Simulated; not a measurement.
Values are calculated unless marked as measured or tabulated.
Task: Coulomb parameter of the 6d shell of the seaborgium ion Sg+ in the model configuration [Rn] 5f14 6d3.5 7s1.5, as a second difference U = [E(n + 0.25) + E(n - 0.25) - 2 E(n)] / (0.25)^2 with all orbitals relaxed. "Bare": the charge of the atom changes with n. "Screened": the 7s shell takes up the change at fixed total charge, which measures U(6d,6d) + U(7s,7s) - 2 U(6d,7s). Code: a radial shooting solver on a logarithmic mesh with Libxc functionals. Model: scalar-relativistic Kohn-Sham, PBEsol, spin-unpolarised, spherical densities, finite nucleus; Fermi nuclear charge, rms radius 5.97 fm (estimated from 0.836 A^(1/3) + 0.57 fm). Estimate both.

Result: U(bare) = 8.779 eV, U(screened by 7s) = 0.329 eV, against the Slater integral F0(6d,6d) = 11.326 eV with frozen orbitals.

Timing: 5 timed runs behind this took 0.19 s of wall time each, on one thread (processor not recorded).
